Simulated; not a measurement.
The numbers below are computed, except where a source is named.
All-electron atom: the fermium ion Fm54+ in [Kr] 4d10.

Level of theory: Dirac Kohn-Sham, exchange-only PBE, spin-unpolarised, spherical densities, finite nucleus; Fermi nuclear charge, rms radius 5.89 fm (estimated from 0.836 A^(1/3) + 0.57 fm) (a radial shooting solver on a logarithmic mesh with Libxc functionals).

Energy parts (eV):
| part | energy |
|---|---|
| total | -892186.78 |
| kinetic | 1163638.59 |
| electron-nucleus | -2227701.29 |
| Hartree | 183888.34 |
| exchange | -12012.41 |

Orbitals (lengths in bohr, moments of r in powers of bohr; <r^-3> diverges for s and p1/2):
| orbital | occ. | eigenvalue (eV) | <r^-3> |
|---|---|---|---|
| 1s1/2 | 2 | -144907.2 | - |
| 2s1/2 | 2 | -30192.87 | - |
| 2p1/2 | 2 | -29332.85 | - |
| 2p3/2 | 4 | -23486.35 | 48060 |
| 3s1/2 | 2 | -9827.614 | - |
| 3p1/2 | 2 | -9432.324 | - |
| 3p3/2 | 4 | -8032.185 | 12660 |
| 3d3/2 | 4 | -7419.781 | 2261 |
| 3d5/2 | 6 | -7149.904 | 1653 |
| 4s1/2 | 2 | -4353.218 | - |
| 4p1/2 | 2 | -4172.570 | - |
| 4p3/2 | 4 | -3725.530 | 4207 |
| 4d3/2 | 4 | -3448.785 | 751.0 |
| 4d5/2 | 6 | -3362.841 | 537.9 |
| 5s1/2 | 0 | -2426.407 | - |
| 5p1/2 | 0 | -2339.423 | - |
| 5p3/2 | 0 | -2154.010 | 1797 |

The highest occupied level is 4d5/2 at -3362.8 eV. The electron density at the nucleus is 1.216e+07 e/bohr^3.

The calculation behind this took 0.11 s (wall time) on one thread (processor not recorded).
